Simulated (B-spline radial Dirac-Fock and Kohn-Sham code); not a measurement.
**Md³⁹⁺: scattering cross sections and density moments**

System: the Md³⁹⁺ ion, [Kr] 4d10 4f14 5s2.

The run's input, task.json:

```json
{"items": [{
  "Z": 101,
  "q": 39,
  "cfg": [[1, 0, 2], [2, 0, 2], [2, 1, 6], [3, 0, 2], [3, 1, 6], [3, 2, 10], [4, 0, 2], [4, 1, 6], [4, 2, 10], [4, 3, 14], [5, 0, 2]],
  "A": 258,
  "rrms": 5.8921,
  "do": ["scatter"],
  "s": [0.0, 0.05, 0.1, 0.15, 0.2, 0.25, 0.3, 0.35, 0.4, 0.45, 0.5, 0.6, 0.7, 0.8, 0.9, 1.0, 1.1, 1.2, 1.4, 1.6, 1.8, 2.0, 2.5, 3.0, 3.5, 4.0, 5.0, 6.0],
  "pz": [0, 0.1, 0.15, 0.21, 0.31, 0.46, 0.67, 0.98, 1.4, 2.1, 3.1, 4.5, 6.6, 9.6, 14.0, 21.0, 30.0, 44.0, 65.0, 95.0, 140.0],
  "hv_scatter": [1000, 2000, 5000, 17479.3, 50000, 100000, 200000, 500000]
}]}
```

Launch: `python xray_run.py task.json out`

Model: relativistic Hartree-Fock (Dirac-Fock) wave functions, averaged over the configuration. Program: a B-spline atomic structure program.

```
Sum of ⟨r⟩                          : 13.05 bohr
Sum of ⟨r²⟩                         : 4.076 bohr²
Sum of ⟨1/r⟩                        : 887.88 per bohr
Langevin diamagnetic susceptibility : -3.23 × 10⁻⁶ cm³/mol
Lamb shielding (α²/3)Σ⟨1/r⟩         : 15760 ppm
```

Coherent scattering is the Thomson cross section weighted by f₀², without anomalous dispersion; incoherent scattering is Klein-Nishina weighted by S. The Lamb formula is the non-relativistic shielding expression. Electron correlation is left out. A dash stands where the photon energy is too low for the impulse approximation behind that column.

```
hν (keV)  coherent (b)  incoherent (b)  incoherent per electron (b)
       1          2549               –                            –
       2          2525               –                            –
       5          2369               –                            –
 17.4793          1288           7.726                        0.125
      50         348.5           17.95                        0.290
     100         118.3           22.00                        0.355
     200         36.51           21.63                        0.349
     500         6.964           17.01                        0.274
```

Incoherent scattering overtakes coherent scattering between 200 and 500 keV.

Values without a named source are computed, but for edge energies of neutral atoms, which are taken from tables.
